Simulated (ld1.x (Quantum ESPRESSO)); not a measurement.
# Before and after: TM potential for neptunium

* Element: Np
* Generator: ld1.x (Quantum ESPRESSO) 7.5
* Type: norm-conserving Troullier–Martins (Kleinman–Bylander form)
* Functional: PBE
* Relativity: fully relativistic
* Frozen core: [Rn]
* Valence charge: 7
* Reference configuration: 5f4 6d1 7s2 7p0
* Partial waves: 7p (bound, empty): rc 3.70 bohr; 6d (bound): rc 3.15 bohr; 5f (bound): rc 1.70 bohr; 7s (bound): rc 3.70 bohr
* Local potential: the s channel
* Core correction: Bessel-smoothed model core inside 1.80 bohr

Open shells are filled in proportion to 2j + 1 (rel_dist='average').

Change: wave 6d (bound): rc 3.15 bohr becomes 6d (bound): rc 4.30 bohr.

Cutoffs: the cutoffs (Ry, on a coarse ladder) from which the occupation-weighted sum of valence levels, in a spherical-Bessel basis at the reference potential, stays within 10 and 1 mRy of its value at 400 Ry; they do not see the model core or the augmentation charge, which bear on the density cutoff. Errors are all-electron minus pseudo energies relative to the spin-unpolarised reference configuration.

Q: How do hardness, ghosts and transferability respond?

A: The potential gets neither clearly harder nor softer (100 Ry and 110 Ry → 100 Ry and 110 Ry); the f channel sets the loose cutoff, while the largest relative change is in d, which becomes softer; the number of tests with a reliable result goes from 7 to 6; of the 6 tests that both files solve, the error grows in 0 and shrinks in 1 by more than 15 % and 0.3 meV (median size 39.0 → 41.9 meV); neither file shows a bound ghost.

```csv
quantity,base,changed
"cutoff, loose",100 Ry,100 Ry
"cutoff, tight",110 Ry,110 Ry
loose cutoff by channel (10 mRy a level),"d 10 Ry, f 90 Ry, s 6 Ry","d 8 Ry, f 90 Ry, s 6 Ry"
bound ghosts,none,none
tests with a reliable result,7 of 7,6 of 7
"error for 5f4 6d1 7s1 7p0, meV [ΔE 6.83 eV]",-8.8,-9.4
"error for 5f4 6d1 7s0 7p0, meV [ΔE 19.08 eV]",-69,-74
"error for 5f4 6d0 7s0 7p0, meV [ΔE 37.40 eV]",-300,-267
"error for 5f4 6d1 7s1.5 7p0, meV [ΔE 2.77 eV]",-1.4,-1.5
"error for 5f5 6d1 7s0 7p0, meV [ΔE 7.50 eV]",-718,-722
"error for 5f4 6d1.5 7s1.5 7p0, meV [ΔE 1.03 eV]",-4.8,-3.0
```

Timing: of two timed runs behind this, the shorter took 3.1 s of wall time and the longer 4.2 s, on one thread (processor not recorded).
